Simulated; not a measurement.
The radium ion Ra46+, 42 electrons, occupied as [Kr] 4d6.

Calculated with a radial shooting solver on a logarithmic mesh with Libxc functionals: scalar-relativistic Kohn-Sham, PBEsol, spin-unpolarised, spherical densities, finite nucleus; Fermi nuclear charge, rms radius 5.7211 fm.

Energy parts (eV):
part                       energy
total                  -640322.26
kinetic                 745257.03
electron-nucleus      -1513935.94
Hartree                 137601.41
exchange-correlation     -9244.75

Orbitals (lengths in bohr, moments of r in powers of bohr; <r^-3> diverges for s and p1/2):
orbital,occ.,eigenvalue (eV),<r^-3>
1s,2,-106285.4,-
2s,2,-21331.52,-
2p,6,-18331.82,39410
3s,2,-6894.856,-
3p,6,-6047.359,9615
3d,10,-5275.554,1111
4s,2,-3078.054,-
4p,6,-2771.032,3088
4d,6,-2466.605,348.6
5s,0,-1726.545,-
5p,0,-1590.062,1309

The highest occupied level is 4d at -2466.6 eV. The density falls to 0.001 e/bohr^3 at r = 0.92 bohr. Summed over all electrons, <r^2> = 2.247 bohr^2, which gives a Langevin (diamagnetic) susceptibility term of -1.78 x 10^-6 cm^3/mol. For comparison, the ionisation energy in NIST's Atomic Spectra Database is 2477 eV (theoretical). In exact Kohn-Sham theory the highest level is minus the ionisation energy, but local and semilocal functionals leave it too shallow, through self-interaction and a potential that decays too fast; potentials with the right tail come closer. The electron density at the nucleus is 4.841e+06 e/bohr^3 (large components only).

Beside tabulated values, note that spin-unpolarised runs miss the spin-polarisation part of the exchange energy of open shells, and scalar-relativistic runs lack spin-orbit coupling.

Cost: the calculation behind this took 3.7 s of wall time on one thread (processor not recorded).
